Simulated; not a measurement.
Results of a calculation; reference values are marked as such.
Species: Rg. Configuration: [Rn] 5f14 6d9 7s1 7p1 (a chosen configuration; the ground configuration is not known). Level of theory: Dirac Kohn-Sham, PBE, spin-unpolarised, spherical densities, finite nucleus; open shells fill j = l - 1/2 first; Fermi nuclear charge, rms radius 6.05 fm (estimated from 0.836 A^(1/3) + 0.57 fm) (a radial shooting solver on a logarithmic mesh with Libxc functionals).

X-ray form factor f0, the Fourier transform of the density (f0(0) = 111):

sin(theta)/lambda (1/angstrom)  f0 (electrons)
0.05                                   109.512
0.1                                    105.666
0.15                                   100.614
0.2                                     95.214
0.25                                    89.920
0.3                                     84.921
0.4                                     75.980
0.5                                     68.366
0.6                                     61.890
0.8                                     51.676
1                                       44.218
1.25                                    37.483
1.5                                     32.437
2                                       24.640

Timing: the calculation behind this took 0.32 s (wall time) on one thread of Arm Neoverse N1. The host was shared with other jobs.
